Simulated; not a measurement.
The seaborgium ion Sg2+ inside a hard spherical wall (all orbitals vanish at R), configuration held at [Rn] 5f14 6d3 7s1 and not refilled when levels cross. All-electron calculation, scalar-relativistic Kohn-Sham, LDA (Slater exchange, VWN5 correlation), spin-unpolarised, spherical densities, finite nucleus; Fermi nuclear charge, rms radius 5.97 fm (estimated from 0.836 A^(1/3) + 0.57 fm). Program: a radial shooting solver on a logarithmic mesh with Libxc functionals. Eigenvalues in eV, with the zero of energy where the potential of the charges vanishes at infinity; a dash marks a level that is unbound or too diffuse for the functional's potential to be trusted. A positive occupied level is held by the wall or, in an anion where self-interaction has pushed it up, behind a barrier. The pressure on the wall is -dE/dV.

\begin{tabular}{lrrrrrrrrr}
R (bohr) & E (hartree) & kinetic (hartree) & e(6p) & e(5f) & e(7s) & e(6d) & e(7p, empty) & e(7d, empty) & pressure (GPa) \\ \hline
free & -40434.3773 & 51202.265 & -58.665 & -48.106 & -22.118 & -20.493 & -13.409 & -6.454 & 0 \\
15 & -40434.3773 & 51202.265 & -58.665 & -48.106 & -22.118 & -20.493 & -13.409 & -6.452 & < 0.0001 \\
5 & -40434.3389 & 51202.599 & -57.864 & -47.243 & -21.086 & -19.703 & -10.431 & 3.813 & 6.50 \\
3.5 & -40433.8116 & 51205.568 & -53.600 & -42.447 & -12.063 & -14.268 & 6.549 & 34.498 & 199 \\
2.5 & -40430.0985 & 51223.514 & -39.025 & -26.868 & 30.257 & 7.883 & 69.633 & 121.23 & 3640 \\
2 & -40419.7176 & 51269.171 & -9.635 & -0.777 & 114.18 & 50.970 & 178.48 & 253.52 & 22900 \\
1.5 & -40370.5419 & 51461.611 & 102.34 & 75.382 & 388.88 & 200.71 & 505.15 & 620.52 & 216000 \\
\end{tabular}

Cost: 7 timed runs behind this took 0.18 to 0.22 s of wall time each (median 0.2 s), on one thread (processor not recorded).
